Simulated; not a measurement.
`[Se]=C[S][SbH2]` + H₂Te → `[Se]=C[TeH]` + `[SH][SbH2]`  (substitution at a C–S bond)

Calculated with an electronic-structure code (gas phase, PBE0-D4/def2-TZVP geometries, no zero-point term in ΔE). CCSD(T)/CBS adds triple-zeta CCSD(T) − MP2 to the extrapolated MP2 energy (def2 sets, frozen cores). Functionals use def2-TZVPP. B3LYP here is the variant with VWN-RPA as its local correlation; programs differ in this. HSE06 is defined as in plane-wave codes. def2 core potentials past Kr. For Sb, Se, Te outer-core shells are correlated without core-valence functions, which leaves a few kJ/mol of doubt a bond. Scalar relativity is left out up to krypton. One conformer a species, not always the lowest.

```csv
level,ΔE (kJ/mol),difference from CCSD(T)/CBS
LDA (SPW92),11.8,15.8
PBE-D4,5.6,9.6
revPBE-D4,7.3,11.3
BLYP-D4,5.6,9.6
r2SCAN-D4,4.3,8.3
B97M-V,2.8,6.8
PBE0-D4,4.7,8.7
B3LYP-D4,4.3,8.3
r2SCANh-D4,4.2,8.2
r2SCAN0-D4,4.2,8.2
HSE06-D4,4.5,8.5
BHLYP-D4,2.3,6.3
CAM-B3LYP-D4,5.1,9.1
ωB97X-V,2.3,6.3
ωB97M-V,3.0,7.0
B2PLYP,0.1,4.1
PBE-QIDH,1.3,5.3
PBE,3.1,7.1
revPBE,0.4,4.4
BLYP,0.6,4.6
r2SCAN,3.3,7.3
PBE0,2.4,6.4
B3LYP,0.6,4.6
r2SCAN0,3.0,7.0
HSE06,2.3,6.3
BHLYP,0.6,4.6
CAM-B3LYP,2.7,6.7
RPA@PBE/def2-TZVPP,-2.8,1.2
HF/def2-SVP,3.1,7.1
CCSD/def2-SVP,7.8,11.8
CCSD(T)/def2-SVP,9.5,13.5
HF/def2-TZVPP,-1.3,2.7
MP2/def2-TZVPP,-1.7,2.3
SCS-MP2/def2-TZVPP,-3.2,0.8
CCSD/def2-TZVPP,-2.5,1.5
HF/def2-QZVPP,-2.7,1.3
MP2/def2-QZVPP,-3.8,0.2
SCS-MP2/def2-QZVPP,-5.1,-1.1
HF/CBS(def2),-2.9,1.1
CCSD/CBS(def2),-5.3,-1.3
CCSD(T)/CBS,-4.0,0
```

Largest T1 diagnostic among the species: 0.016.

The D4 term adds +3.7 kJ/mol with B3LYP and +2.3 kJ/mol with PBE0; it sums over pairs of atoms, weighted by their polarisabilities, and B3LYP, whose exchange is more repulsive, gets the larger term. At CCSD(T), def2-SVP lies +13.5 kJ/mol from the extrapolated value and def2-TZVPP +2.8 kJ/mol. Leaving LDA and LC-ωPBE aside and taking each functional with its dispersion term where it has one, the values spread over 7.1 kJ/mol, from B2PLYP to revPBE-D4. LDA lies +8.6 kJ/mol from PBE without D4.

CCSD(T)/CBS has its own doubt, a few kJ/mol and more with outer-core shells, so smaller differences from it don't rank the levels.

Wall times of runs on species here (3 to 7 atoms): HSE06-D4/def2-TZVPP single point, 0.35 s on 2 threads; PBE0-D4/def2-TZVPP single point (4 runs), 0.25 to 2.7 s each on 2 to 4 threads; CCSD(T)/def2-SVP single point (4 runs), 0.25 to 7 s each on 2 to 4 threads; r2SCAN0-D4/def2-TZVPP single point (4 runs), 0.5 to 4.5 s each on 2 to 4 threads; wB97M-V/def2-TZVPP single point (4 runs), 0.95 to 10 s each on 2 to 4 threads; PBE0-D4/def2-TZVP vibrational analysis (4 runs), 1.5 s to 1.8 min each on 2 to 4 threads. They ran on various AMD EPYC and Arm Neoverse processors (where recorded). Some hosts were shared, so the times are rough. The program was a development build.
